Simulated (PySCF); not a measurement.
A PySCF script (with the pyscf-properties extension) for the NMR shieldings of `[GeH3][O]C1=CC=CBC=C1`, C$_{6}$H$_{9}$BGeO, on a PBE0-D3(BJ)/def2-SVP geometry:

```python
import basis_set_exchange as bse
import numpy as np
from pyscf import gto, dft
from pyscf.prop import nmr

atoms = """
Ge    2.844976    0.532579   -1.037730
O     1.374649    0.000809   -0.133902
C     0.126646    0.489315   -0.244327
C    -0.168900    1.460698   -1.186431
C    -1.384222    2.118856   -1.485628
C    -2.640668    1.983411   -0.935803
B    -3.067139    1.051004    0.182093
C    -2.102130    0.098683    0.900927
C    -0.766430   -0.114481    0.700601
H     3.060936    2.031361   -0.776130
H     2.636558    0.245375   -2.532896
H     3.934059   -0.341895   -0.416101
H     0.674279    1.777946   -1.809663
H    -1.276435    2.851365   -2.296073
H    -3.396471    2.639966   -1.384096
H    -4.228401    1.053148    0.537060
H    -2.519048   -0.519128    1.706720
H    -0.246687   -0.848333    1.327808
"""
names = dict.fromkeys(["Ge", "O", "C", "B", "H"], "pcSseg-1")
basis = {el: gto.basis.parse(bse.get_basis(n, elements=[el], fmt="nwchem")) for el, n in names.items()}
mol = gto.M(atom=atoms, basis=basis, charge=0, verbose=0)
mf = dft.RKS(mol, xc="HYB_GGA_XC_WB97X_D")
mf.grids.level = 2
mf.grids.alignment = dft.numint.BLKSIZE   # the property module wants whole blocks of grid points
mf.conv_tol = 1e-9
mf.kernel()

calc = nmr.RKS(mf)   # GIAO
C = mf.mo_coeff
Co = C[:, mf.mo_occ > 0]
resp = mf.gen_response(singlet=True, hermi=2)
def vind(x):   # induced exchange potential for any number of trial vectors
    d = np.einsum("pi,xij,qj->xpq", C, 2 * x.reshape(-1, C.shape[1], Co.shape[1]), Co, optimize=True)
    return np.einsum("xpq,pi,qj->xij", resp(d - d.transpose(0, 2, 1)), C, Co, optimize=True).ravel()
mo1, _ = nmr.rhf.solve_mo1(calc, with_cphf=vind)
sigma = calc.kernel(mo1)
for i, s in enumerate(sigma):   # ppm
    w = np.linalg.eigvalsh((s + s.T) / 2)
    print("%2d %-2s iso %8.1f  s11 %8.1f  s22 %8.1f  s33 %8.1f" % (i, mol.atom_pure_symbol(i), w.mean(), *w))
```

Question: What are the results?

Answer: 
```
 0 Ge iso   1425.2  s11   1328.7  s22   1335.6  s33   1611.2
 1 O  iso    210.4  s11    134.0  s22    232.6  s33    264.8
 2 C  iso     10.3  s11    -87.6  s22     12.2  s33    106.3
 3 C  iso     63.8  s11    -24.9  s22     70.7  s33    145.6
 4 C  iso     28.8  s11    -99.3  s22     23.7  s33    162.1
 5 C  iso     33.3  s11   -108.8  s22     32.9  s33    175.7
 6 B  iso     57.8  s11      9.5  s22     34.5  s33    129.3
 7 C  iso     23.3  s11   -125.2  s22     14.2  s33    180.9
 8 C  iso     30.0  s11    -75.4  s22     29.2  s33    136.1
 9 H  iso     26.2  s11     20.3  s22     22.2  s33     36.0
10 H  iso     26.1  s11     20.1  s22     22.1  s33     36.1
11 H  iso     26.3  s11     19.5  s22     22.1  s33     37.1
12 H  iso     25.2  s11     19.5  s22     23.6  s33     32.5
13 H  iso     23.5  s11     19.3  s22     22.7  s33     28.6
14 H  iso     23.5  s11     20.9  s22     21.5  s33     28.0
15 H  iso     25.2  s11     23.8  s22     24.1  s33     27.6
16 H  iso     23.1  s11     19.9  s22     21.1  s33     28.1
17 H  iso     23.4  s11     18.8  s22     21.6  s33     29.7
```

These numbers come from an equivalent density-fitted implementation of the same equations, which agrees with the script to about 0.01 ppm for H and up to a few tenths of a ppm for heavy atoms, so last digits may differ.

Question: Turn these shieldings into chemical shifts. Chemical shifts δ = σref − σ; ⁷³Ge (σref 1329.87) against GeMe4; ¹⁷O (σref 333.19) against H2O; ¹³C (σref 184.54) and ¹H (σref 31.38) against TMS; BF3·OEt2 for ¹¹B (σref 101.61), all at this level.

Answer: Averaging equivalent atoms: Ge 0: -95; O 1: 122.7; C 2: 174.3; C 7: 161.2; C 4: 155.7; C 8: 154.6; C 5: 151.3; C 3: 120.7; B 6: 43.8; H 16: 8.32; H 17: 7.99; H 14: 7.88; H 13: 7.87; H 15: 6.22; H 12: 6.17; H 9/10/11: 5.20 ppm. Experimental scales use liquid or dissolved standards, which lie at an offset from isolated H2O (liquid H2O: subtract about 36 ppm).

Relativistic effects, spin–orbit coupling among them, are left out; they matter for Ge and for the light atoms bonded to it.

Size and cost of the density-fitted run: 222 basis functions, 2.5 min wall time on 1 thread of an Intel Xeon, shared host; peak memory 1.4 GiB.
